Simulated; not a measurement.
Calculated with an electronic-structure code (gas phase, PBE0-D4/def2-TZVP geometries, no zero-point term in ΔE). CCSD(T)/CBS is the MP2 limit (def2-TZVPP, def2-QZVPP) plus CCSD(T) − MP2 in def2-TZVPP, frozen cores. This one scheme is used for every species. Double bonds are as drawn, so ΔE can hold a change between cis and trans. Functionals use def2-TZVPP. For Br outer-core shells are correlated without core-valence functions, which leaves a few kJ/mol of doubt a bond. Scalar relativity is left out up to krypton. Each species was taken in one conformer, which may not be the lowest.

Reaction (substitution at a C–Br bond): `F/C(Br)=C\[SiH3]` + H₂S → `F/C(S)=C\[SiH3]` + HBr

```tsv
level	ΔE (kJ/mol)
revPBE-D4	-18.0
ωB97M-V	-17.3
PBE	-16.7
CCSD(T)/def2-SVP	-23.1
```

Q: What does CCSD(T)/CBS give? (An estimate is asked.)

A: The calculation gave: -16.4 kJ/mol. The listed levels differ from it by -1.6, -0.9, -0.3, -6.7 kJ/mol.

Largest T1 diagnostic among the species: 0.013.

From BLYP to BHLYP (50 % exact exchange), in def2-TZVPP and without D4, ΔE moves by −4.3 kJ/mol. In def2-TZVPP, CCSD(T) changes the Hartree–Fock value by +4.8 kJ/mol (the triples alone add +0.2 kJ/mol) and MP2 changes it by +5.4 kJ/mol. Leaving LDA and LC-ωPBE aside and taking each functional with its dispersion term where it has one, the values, not all of them listed here, spread over 3.6 kJ/mol, from r2SCAN0-D4 to B2PLYP. LDA lies −4.7 kJ/mol from PBE without D4.

CCSD(T)/CBS has its own doubt, a few kJ/mol and more with outer-core shells, so smaller differences from it don't rank the levels.

Wall-clock times of runs on species here (2 to 10 atoms): PBE-D4/def2-TZVPP single point (4 runs), 0.2 to 2.6 s each on 2 to 4 threads; LC-wPBE/def2-TZVPP single point (3 runs), 0.55 to 3.1 s each on 2 to 4 threads; CCSD(T)/def2-QZVPP single point (2 runs), 6.5 to 8 s each on 2 threads; PBE0-D4/def2-TZVP vibrational analysis (4 runs), 2.9 s to 2.9 min each on 2 to 4 threads. They ran on AMD EPYC 7R13 or Intel Xeon Platinum 8488C (where recorded). Some hosts were shared, and the program was a development build.
